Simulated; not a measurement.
Cost and result up the ladder for Co(OMe)2 (C₂H₆CoO₂) (11 atoms). Total charge 0; quartet. Geometry: r2SCAN-D4/def2-SVP.

```xyz
11

Co    0.005   -0.029   -0.027
O     1.661   -0.119    0.366
C     2.992   -0.164    0.704
H     3.135   -0.129    1.803
H     3.552    0.690    0.271
H     3.473   -1.094    0.337
O    -1.653    0.071   -0.411
C    -2.994    0.172   -0.697
H    -3.427    1.110   -0.295
H    -3.567   -0.671   -0.260
H    -3.177    0.165   -1.791
```

The program on 4 threads of AMD EPYC 9R14 on a shared host. Times are rough, and most runs start from the orbitals of an earlier one. ωB97M-V/def2-TZVP serves as the yardstick here, not as an exact answer. Differences are given only for rows in sets of like size (and for xTB, whose basis is part of the method), since another set adds its own error. Binding counts from free atoms at the same level (Co quartet, O triplet, C triplet, H doublet; other spins of the atoms weren't run), without zero-point energy or a counterpoise term.

The 6-31G sets use Cartesian d functions. B3LYP takes the VWN-RPA correlation. HSE06 is defined as in plane-wave codes, on full-range PBE exchange. Correlated methods freeze 9 core orbitals; core or outer-core shells of Co are correlated, in sets that lack core-valence functions. The rows differ in basis, and correlated rows in double-zeta sets carry the largest basis error.

Run but left out: HF/STO-3G (⟨S²⟩ 4.40, where a pure state has 3.75).

Correlated methods converge slowly with the basis, most of all in double-zeta sets.

```json
{"level": "B3LYP-D4/6-31G", "functions": "77", "wall time": "6 s"}
{"level": "PBE0-D4/def2-SVP", "functions": "117", "wall time": "9 s"}
{"level": "PBE-D4/def2-SVP", "functions": "117", "wall time": "12 s"}
{"level": "PBE-D4/def2-TZVPD", "functions": "256", "wall time": "13 s"}
{"level": "HSE06-D4/def2-TZVP", "functions": "205", "wall time": "18 s"}
{"level": "CAM-B3LYP-D4/def2-TZVP", "functions": "205", "wall time": "19 s"}
{"level": "r2SCAN-D4/def2-TZVP", "functions": "205", "wall time": "22 s"}
{"level": "PBE0-D4/def2-TZVPD", "functions": "256", "wall time": "25 s"}
{"level": "MP2/def2-TZVP", "functions": "205", "wall time": "31 s"}
{"level": "r2SCAN-D4/def2-TZVPD", "functions": "256", "wall time": "38 s"}
{"level": "PBE-D4/def2-TZVP (with forces)", "functions": "205", "wall time": "44 s"}
{"level": "PBE0-D4/def2-TZVP (with forces)", "functions": "205", "wall time": "51 s"}
{"level": "CCSD(T)/def2-SVP", "functions": "117", "wall time": "54 s"}
{"level": "ωB97M-V/def2-TZVP", "functions": "205", "wall time": "2.9 min"}
```

Question: Estimate what each level gives for the binding energy per atom (eV).

Answer: 
```json
{"level": "B3LYP-D4/6-31G", "binding energy per atom (eV)": "3.74", "difference from ωB97M-V/def2-TZVP (eV)": "–"}
{"level": "PBE0-D4/def2-SVP", "binding energy per atom (eV)": "3.81", "difference from ωB97M-V/def2-TZVP (eV)": "–"}
{"level": "PBE-D4/def2-SVP", "binding energy per atom (eV)": "3.98", "difference from ωB97M-V/def2-TZVP (eV)": "–"}
{"level": "PBE-D4/def2-TZVPD", "binding energy per atom (eV)": "3.89", "difference from ωB97M-V/def2-TZVP (eV)": "0.11"}
{"level": "HSE06-D4/def2-TZVP", "binding energy per atom (eV)": "3.77", "difference from ωB97M-V/def2-TZVP (eV)": "-0.02"}
{"level": "CAM-B3LYP-D4/def2-TZVP", "binding energy per atom (eV)": "3.80", "difference from ωB97M-V/def2-TZVP (eV)": "0.02"}
{"level": "r2SCAN-D4/def2-TZVP", "binding energy per atom (eV)": "3.81", "difference from ωB97M-V/def2-TZVP (eV)": "0.03"}
{"level": "PBE0-D4/def2-TZVPD", "binding energy per atom (eV)": "3.77", "difference from ωB97M-V/def2-TZVP (eV)": "-0.02"}
{"level": "MP2/def2-TZVP", "binding energy per atom (eV)": "3.68", "difference from ωB97M-V/def2-TZVP (eV)": "-0.10"}
{"level": "r2SCAN-D4/def2-TZVPD", "binding energy per atom (eV)": "3.81", "difference from ωB97M-V/def2-TZVP (eV)": "0.03"}
{"level": "PBE-D4/def2-TZVP (with forces)", "binding energy per atom (eV)": "3.89", "difference from ωB97M-V/def2-TZVP (eV)": "0.11"}
{"level": "PBE0-D4/def2-TZVP (with forces)", "binding energy per atom (eV)": "3.76", "difference from ωB97M-V/def2-TZVP (eV)": "-0.02"}
{"level": "CCSD(T)/def2-SVP", "binding energy per atom (eV)": "3.56", "difference from ωB97M-V/def2-TZVP (eV)": "–"}
{"level": "ωB97M-V/def2-TZVP", "binding energy per atom (eV)": "3.78", "difference from ωB97M-V/def2-TZVP (eV)": "0.00"}
```
